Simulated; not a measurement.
**Molecular dynamics of C$_{2}$H$_{6}$Cl$_{2}$Ga**

Input file:

```yaml
crystal:
  periodic: [false, false, false]
  atoms:
    - { symbol: Ga, position_ang: [0.104442, 0.138406, 0.043817] }
    - { symbol: H, position_ang: [0.321548, 0.852246, 1.65869] }
    - { symbol: Cl, position_ang: [1.910115, -0.858131, -0.677896] }
    - { symbol: C, position_ang: [-1.640483, -0.024191, -0.908688] }
    - { symbol: H, position_ang: [-1.984929, -1.048197, -0.646574] }
    - { symbol: H, position_ang: [-2.341115, 0.688762, -0.428916] }
    - { symbol: C, position_ang: [-1.538092, 0.178296, -2.421618] }
    - { symbol: H, position_ang: [-2.522579, 0.01453, -2.909752] }
    - { symbol: H, position_ang: [-1.21377, 1.206218, -2.683656] }
    - { symbol: H, position_ang: [-0.818266, -0.524269, -2.888167] }
    - { symbol: Cl, position_ang: [-0.197372, -0.345266, 2.593058] }
magnetization:
  spin_polarized: true
  initial_magnetization: 1
basis:
  gaussian: { orbitals: def2-SVP }
hamiltonian:
  xc: pbe
md:
  timestep: 0.5
  n_steps: 200
  ensemble: nve
  temperature: 100.0
  initial_velocities: maxwell_boltzmann
  seed: 9318
```

Launched with:

```bash
$ dft run input.yaml --threads 4 --pin off --max-ram 5120MiB --backend cpu --events-out ev --progress --plain --runs-dir out
```

It starts at the highest image of a converged band, a first-order saddle point between two minima.

Output, in part (one step line in 3, the closing report, with atoms numbered from 0):

```
md step     0: t =     0.00 fs  T =   100.0 K  F+E_penalty+E_count = -79558.44864360 eV  E_kin = 0.116334 eV  conserved = -79558.33230960 eV  (33 SCF iters)
md step     3: t =     1.50 fs  T =    89.8 K  F+E_penalty+E_count = -79558.43663547 eV  E_kin = 0.104501 eV  conserved = -79558.33213422 eV  (33 SCF iters)
md step     6: t =     3.00 fs  T =    75.1 K  F+E_penalty+E_count = -79558.41940803 eV  E_kin = 0.087416 eV  conserved = -79558.33199181 eV  (33 SCF iters)
md step     9: t =     4.50 fs  T =    71.0 K  F+E_penalty+E_count = -79558.41474061 eV  E_kin = 0.082620 eV  conserved = -79558.33212065 eV  (35 SCF iters)
md step    12: t =     6.00 fs  T =    65.4 K  F+E_penalty+E_count = -79558.40829320 eV  E_kin = 0.076075 eV  conserved = -79558.33221796 eV  (34 SCF iters)
md step    15: t =     7.50 fs  T =    50.9 K  F+E_penalty+E_count = -79558.39123329 eV  E_kin = 0.059248 eV  conserved = -79558.33198507 eV  (27 SCF iters)
md step    18: t =     9.00 fs  T =    50.1 K  F+E_penalty+E_count = -79558.39024662 eV  E_kin = 0.058287 eV  conserved = -79558.33195999 eV  (27 SCF iters)
md step    21: t =    10.50 fs  T =    64.7 K  F+E_penalty+E_count = -79558.40751482 eV  E_kin = 0.075276 eV  conserved = -79558.33223841 eV  (27 SCF iters)
md step    24: t =    12.00 fs  T =    67.9 K  F+E_penalty+E_count = -79558.41123784 eV  E_kin = 0.079036 eV  conserved = -79558.33220192 eV  (28 SCF iters)
md step    27: t =    13.50 fs  T =    61.1 K  F+E_penalty+E_count = -79558.40312767 eV  E_kin = 0.071098 eV  conserved = -79558.33202928 eV  (27 SCF iters)
md step    30: t =    15.00 fs  T =    61.1 K  F+E_penalty+E_count = -79558.40314572 eV  E_kin = 0.071057 eV  conserved = -79558.33208884 eV  (28 SCF iters)
md step    33: t =    16.50 fs  T =    62.0 K  F+E_penalty+E_count = -79558.40438368 eV  E_kin = 0.072136 eV  conserved = -79558.33224756 eV  (34 SCF iters)
md step    36: t =    18.00 fs  T =    49.9 K  F+E_penalty+E_count = -79558.39011428 eV  E_kin = 0.058025 eV  conserved = -79558.33208943 eV  (28 SCF iters)
md step    39: t =    19.50 fs  T =    41.4 K  F+E_penalty+E_count = -79558.38009515 eV  E_kin = 0.048191 eV  conserved = -79558.33190415 eV  (26 SCF iters)
md step    42: t =    21.00 fs  T =    53.6 K  F+E_penalty+E_count = -79558.39453745 eV  E_kin = 0.062400 eV  conserved = -79558.33213717 eV  (26 SCF iters)
md step    45: t =    22.50 fs  T =    65.2 K  F+E_penalty+E_count = -79558.40804691 eV  E_kin = 0.075835 eV  conserved = -79558.33221218 eV  (34 SCF iters)
md step    48: t =    24.00 fs  T =    66.8 K  F+E_penalty+E_count = -79558.40981038 eV  E_kin = 0.077765 eV  conserved = -79558.33204494 eV  (27 SCF iters)
md step    51: t =    25.50 fs  T =    74.1 K  F+E_penalty+E_count = -79558.41825683 eV  E_kin = 0.086216 eV  conserved = -79558.33204131 eV  (29 SCF iters)
md step    54: t =    27.00 fs  T =    87.1 K  F+E_penalty+E_count = -79558.43352665 eV  E_kin = 0.101292 eV  conserved = -79558.33223434 eV  (34 SCF iters)
md step    57: t =    28.50 fs  T =    86.9 K  F+E_penalty+E_count = -79558.43335478 eV  E_kin = 0.101132 eV  conserved = -79558.33222234 eV  (34 SCF iters)
md step    60: t =    30.00 fs  T =    76.7 K  F+E_penalty+E_count = -79558.42117679 eV  E_kin = 0.089214 eV  conserved = -79558.33196261 eV  (27 SCF iters)
md step    63: t =    31.50 fs  T =    80.9 K  F+E_penalty+E_count = -79558.42617033 eV  E_kin = 0.094123 eV  conserved = -79558.33204743 eV  (28 SCF iters)
md step    66: t =    33.00 fs  T =    92.7 K  F+E_penalty+E_count = -79558.44002929 eV  E_kin = 0.107818 eV  conserved = -79558.33221088 eV  (27 SCF iters)
md step    69: t =    34.50 fs  T =    95.6 K  F+E_penalty+E_count = -79558.44334881 eV  E_kin = 0.111256 eV  conserved = -79558.33209314 eV  (28 SCF iters)
md step    72: t =    36.00 fs  T =    99.8 K  F+E_penalty+E_count = -79558.44810459 eV  E_kin = 0.116087 eV  conserved = -79558.33201783 eV  (27 SCF iters)
md step    75: t =    37.50 fs  T =   112.3 K  F+E_penalty+E_count = -79558.46279405 eV  E_kin = 0.130619 eV  conserved = -79558.33217513 eV  (35 SCF iters)
md step    78: t =    39.00 fs  T =   117.1 K  F+E_penalty+E_count = -79558.46855158 eV  E_kin = 0.136271 eV  conserved = -79558.33228056 eV  (34 SCF iters)
md step    81: t =    40.50 fs  T =   105.7 K  F+E_penalty+E_count = -79558.45499817 eV  E_kin = 0.122945 eV  conserved = -79558.33205271 eV  (28 SCF iters)
md step    84: t =    42.00 fs  T =   100.0 K  F+E_penalty+E_count = -79558.44838079 eV  E_kin = 0.116388 eV  conserved = -79558.33199316 eV  (28 SCF iters)
md step    87: t =    43.50 fs  T =   106.7 K  F+E_penalty+E_count = -79558.45632476 eV  E_kin = 0.124153 eV  conserved = -79558.33217185 eV  (28 SCF iters)
md step    90: t =    45.00 fs  T =   109.6 K  F+E_penalty+E_count = -79558.45964504 eV  E_kin = 0.127546 eV  conserved = -79558.33209900 eV  (28 SCF iters)
md step    93: t =    46.50 fs  T =   114.4 K  F+E_penalty+E_count = -79558.46503514 eV  E_kin = 0.133049 eV  conserved = -79558.33198646 eV  (34 SCF iters)
md step    96: t =    48.00 fs  T =   131.5 K  F+E_penalty+E_count = -79558.48508865 eV  E_kin = 0.152967 eV  conserved = -79558.33212192 eV  (34 SCF iters)
md step    99: t =    49.50 fs  T =   146.6 K  F+E_penalty+E_count = -79558.50287280 eV  E_kin = 0.170526 eV  conserved = -79558.33234664 eV  (34 SCF iters)
md step   102: t =    51.00 fs  T =   138.7 K  F+E_penalty+E_count = -79558.49361491 eV  E_kin = 0.161390 eV  conserved = -79558.33222495 eV  (33 SCF iters)
md step   105: t =    52.50 fs  T =   122.6 K  F+E_penalty+E_count = -79558.47454360 eV  E_kin = 0.142589 eV  conserved = -79558.33195411 eV  (34 SCF iters)
md step   108: t =    54.00 fs  T =   125.6 K  F+E_penalty+E_count = -79558.47820592 eV  E_kin = 0.146144 eV  conserved = -79558.33206193 eV  (27 SCF iters)
md step   111: t =    55.50 fs  T =   138.8 K  F+E_penalty+E_count = -79558.49374145 eV  E_kin = 0.161513 eV  conserved = -79558.33222797 eV  (34 SCF iters)
md step   114: t =    57.00 fs  T =   144.1 K  F+E_penalty+E_count = -79558.49987476 eV  E_kin = 0.167692 eV  conserved = -79558.33218298 eV  (34 SCF iters)
md step   117: t =    58.50 fs  T =   144.1 K  F+E_penalty+E_count = -79558.49972736 eV  E_kin = 0.167616 eV  conserved = -79558.33211180 eV  (34 SCF iters)
md step   120: t =    60.00 fs  T =   145.3 K  F+E_penalty+E_count = -79558.50118454 eV  E_kin = 0.169035 eV  conserved = -79558.33214909 eV  (34 SCF iters)
md step   123: t =    61.50 fs  T =   145.7 K  F+E_penalty+E_count = -79558.50164866 eV  E_kin = 0.169545 eV  conserved = -79558.33210414 eV  (35 SCF iters)
md step   126: t =    63.00 fs  T =   151.2 K  F+E_penalty+E_count = -79558.50793174 eV  E_kin = 0.175902 eV  conserved = -79558.33202962 eV  (35 SCF iters)
md step   129: t =    64.50 fs  T =   166.1 K  F+E_penalty+E_count = -79558.52553371 eV  E_kin = 0.193236 eV  conserved = -79558.33229777 eV  (33 SCF iters)
md step   132: t =    66.00 fs  T =   165.5 K  F+E_penalty+E_count = -79558.52493035 eV  E_kin = 0.192575 eV  conserved = -79558.33235576 eV  (33 SCF iters)
md step   135: t =    67.50 fs  T =   147.1 K  F+E_penalty+E_count = -79558.50313133 eV  E_kin = 0.171177 eV  conserved = -79558.33195427 eV  (34 SCF iters)
md step   138: t =    69.00 fs  T =   150.4 K  F+E_penalty+E_count = -79558.50691594 eV  E_kin = 0.174972 eV  conserved = -79558.33194408 eV  (26 SCF iters)
md step   141: t =    70.50 fs  T =   176.5 K  F+E_penalty+E_count = -79558.53763284 eV  E_kin = 0.205287 eV  conserved = -79558.33234612 eV  (34 SCF iters)
md step   144: t =    72.00 fs  T =   184.7 K  F+E_penalty+E_count = -79558.54722195 eV  E_kin = 0.214845 eV  conserved = -79558.33237678 eV  (34 SCF iters)
md step   147: t =    73.50 fs  T =   170.2 K  F+E_penalty+E_count = -79558.53002028 eV  E_kin = 0.197978 eV  conserved = -79558.33204222 eV  (34 SCF iters)
md step   150: t =    75.00 fs  T =   165.9 K  F+E_penalty+E_count = -79558.52498342 eV  E_kin = 0.192997 eV  conserved = -79558.33198680 eV  (27 SCF iters)
md step   153: t =    76.50 fs  T =   179.0 K  F+E_penalty+E_count = -79558.54048383 eV  E_kin = 0.208279 eV  conserved = -79558.33220504 eV  (33 SCF iters)
md step   156: t =    78.00 fs  T =   186.9 K  F+E_penalty+E_count = -79558.54976219 eV  E_kin = 0.217428 eV  conserved = -79558.33233423 eV  (33 SCF iters)
md step   159: t =    79.50 fs  T =   176.3 K  F+E_penalty+E_count = -79558.53728488 eV  E_kin = 0.205088 eV  conserved = -79558.33219694 eV  (33 SCF iters)
md step   162: t =    81.00 fs  T =   165.2 K  F+E_penalty+E_count = -79558.52408285 eV  E_kin = 0.192160 eV  conserved = -79558.33192290 eV  (27 SCF iters)
md step   165: t =    82.50 fs  T =   179.1 K  F+E_penalty+E_count = -79558.54051530 eV  E_kin = 0.208341 eV  conserved = -79558.33217449 eV  (34 SCF iters)
md step   168: t =    84.00 fs  T =   194.9 K  F+E_penalty+E_count = -79558.55907736 eV  E_kin = 0.226704 eV  conserved = -79558.33237327 eV  (34 SCF iters)
md step   171: t =    85.50 fs  T =   191.0 K  F+E_penalty+E_count = -79558.55443496 eV  E_kin = 0.222242 eV  conserved = -79558.33219341 eV  (34 SCF iters)
md step   174: t =    87.00 fs  T =   182.4 K  F+E_penalty+E_count = -79558.54429531 eV  E_kin = 0.212201 eV  conserved = -79558.33209390 eV  (35 SCF iters)
md step   177: t =    88.50 fs  T =   181.9 K  F+E_penalty+E_count = -79558.54361246 eV  E_kin = 0.211559 eV  conserved = -79558.33205387 eV  (33 SCF iters)
md step   180: t =    90.00 fs  T =   191.8 K  F+E_penalty+E_count = -79558.55532392 eV  E_kin = 0.223103 eV  conserved = -79558.33222083 eV  (34 SCF iters)
md step   183: t =    91.50 fs  T =   194.6 K  F+E_penalty+E_count = -79558.55871045 eV  E_kin = 0.226338 eV  conserved = -79558.33237286 eV  (33 SCF iters)
md step   186: t =    93.00 fs  T =   179.0 K  F+E_penalty+E_count = -79558.54029313 eV  E_kin = 0.208215 eV  conserved = -79558.33207768 eV  (33 SCF iters)
md step   189: t =    94.50 fs  T =   174.9 K  F+E_penalty+E_count = -79558.53547874 eV  E_kin = 0.203515 eV  conserved = -79558.33196349 eV  (27 SCF iters)
md step   192: t =    96.00 fs  T =   193.1 K  F+E_penalty+E_count = -79558.55697702 eV  E_kin = 0.224655 eV  conserved = -79558.33232243 eV  (34 SCF iters)
md step   195: t =    97.50 fs  T =   198.1 K  F+E_penalty+E_count = -79558.56284856 eV  E_kin = 0.230454 eV  conserved = -79558.33239427 eV  (33 SCF iters)
md step   198: t =    99.00 fs  T =   180.6 K  F+E_penalty+E_count = -79558.54212222 eV  E_kin = 0.210041 eV  conserved = -79558.33208113 eV  (34 SCF iters)
md step   200: t =   100.00 fs  T =   171.8 K  F+E_penalty+E_count = -79558.53178810 eV  E_kin = 0.199845 eV  conserved = -79558.33194270 eV  (34 SCF iters)
Total energy: -79558.53182920 eV, -2923.7221180132 hartree
Atom 0 at     0.163158     0.237929    -0.181491 Å, force     0.004935    -0.056833     0.234225 eV/Å
Atom 1 at     0.239173     0.752367     2.468670 Å, force    -0.456047    -0.984362     0.418982 eV/Å
Atom 2 at     1.960345    -0.960755    -0.650140 Å, force     0.049337    -0.036984    -0.044106 eV/Å
Atom 3 at    -1.605519    -0.360857    -1.013280 Å, force    -0.256515     0.735896     0.387864 eV/Å
Atom 4 at    -1.550941    -1.447631    -1.132145 Å, force     0.071845    -0.471793    -0.024722 eV/Å
Atom 5 at    -2.406983    -0.119255    -0.261331 Å, force     0.337044    -0.034057    -0.410605 eV/Å
Atom 6 at    -1.741699     0.373481    -2.348715 Å, force    -0.347743    -0.245050     0.060604 eV/Å
Atom 7 at    -2.750294     0.213413    -2.780953 Å, force    -0.085810    -0.114729    -0.109777 eV/Å
Atom 8 at    -1.639174     1.472441    -2.274891 Å, force     0.167646     0.103677     0.085026 eV/Å
Atom 9 at    -1.007158    -0.012826    -3.080201 Å, force     0.063614     0.114738    -0.106712 eV/Å
Atom 10 at    -0.290128    -0.381041     2.995360 Å, force     0.451695     0.989497    -0.490778 eV/Å
Dipole moment:    -0.467885     0.305028    -0.041788 e Å
```

The run went to its last step. The conserved energy stayed within 0.041 meV per atom of its start (net change 0.033 meV per atom), so the integration is sound. The kinetic energy rose, since the run started high on the potential surface and went downhill. It ends in pieces (C2H5ClGa + ClH), so much of that is their flight and rotation, not heat. A run of 0.1 ps of so small a system gives no equilibrium averages.

Between its relaxed ends the band would form H2–Cl11 and break Ga1–H2, Ga1–Cl11. These pairs go: H2–Cl11 1.61 → 1.36 Å, Ga1–H2 1.78 → 2.70 Å, Ga1–Cl11 2.61 → 3.27 Å. In the last frame they stand as after the step (other bonds may differ from the relaxed reactants and products). It ends as C2H5ClGa + ClH. Pairs count as bonded within 1.25 times the sum of covalent radii (0.12 Å more for H–H).

Last frame:

```xyz
11
Properties=species:S:1:pos:R:3
Ga 0.163 0.238 -0.181
H 0.239 0.752 2.469
Cl 1.960 -0.961 -0.650
C -1.605 -0.361 -1.013
H -1.551 -1.448 -1.132
H -2.407 -0.119 -0.261
C -1.742 0.373 -2.349
H -2.750 0.213 -2.781
H -1.639 1.472 -2.275
H -1.007 -0.013 -3.080
Cl -0.290 -0.381 2.995
```

Run time: 6.9 min on 4 threads of Arm Neoverse V2, with other jobs on the host, peak memory 0.23 GiB.
